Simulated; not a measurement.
Values are calculated unless marked as measured or tabulated.
All-electron atom: Se11+ in [Ar] 3d(3/2: 3, 5/2: 2). Code: a radial shooting solver on a logarithmic mesh with Libxc functionals. Model: Dirac Kohn-Sham, BLYP, spin-unpolarised, spherical densities, finite nucleus; Fermi nuclear charge, rms radius 4.14 fm.

Unscreened Slater integrals over Kohn-Sham orbitals (eV). Large and small components are both included.

\begin{tabular}{lr}
integral & value \\ \hline
F0(3d5/2,3d5/2) & 47.101 \\
F2(3d5/2,3d5/2) & 23.406 \\
F4(3d5/2,3d5/2) & 14.919 \\
F0(3d5/2,3d3/2) & 47.210 \\
F2(3d5/2,3d3/2) & 23.447 \\
G2(3d5/2,3d3/2) & 23.393 \\
G4(3d5/2,3d3/2) & 14.909 \\
F0(3d5/2,3p3/2) & 45.598 \\
F2(3d5/2,3p3/2) & 22.192 \\
G1(3d5/2,3p3/2) & 25.900 \\
G3(3d5/2,3p3/2) & 16.517 \\
F0(3d5/2,3p1/2) & 45.969 \\
G3(3d5/2,3p1/2) & 16.744 \\
F0(3d3/2,3d3/2) & 47.321 \\
F2(3d3/2,3d3/2) & 23.489 \\
F0(3d3/2,3p3/2) & 45.693 \\
F2(3d3/2,3p3/2) & 22.202 \\
G1(3d3/2,3p3/2) & 25.861 \\
G3(3d3/2,3p3/2) & 16.493 \\
F0(3d3/2,3p1/2) & 46.067 \\
G1(3d3/2,3p1/2) & 26.348 \\
F0(3p3/2,3p3/2) & 44.799 \\
F2(3p3/2,3p3/2) & 22.628 \\
F0(3p3/2,3p1/2) & 45.131 \\
G2(3p3/2,3p1/2) & 22.744 \\
F0(3p1/2,3p1/2) & 45.472 \\
\end{tabular}

Time and hardware: the calculation behind this needed 0.06 s on one thread (processor not recorded).
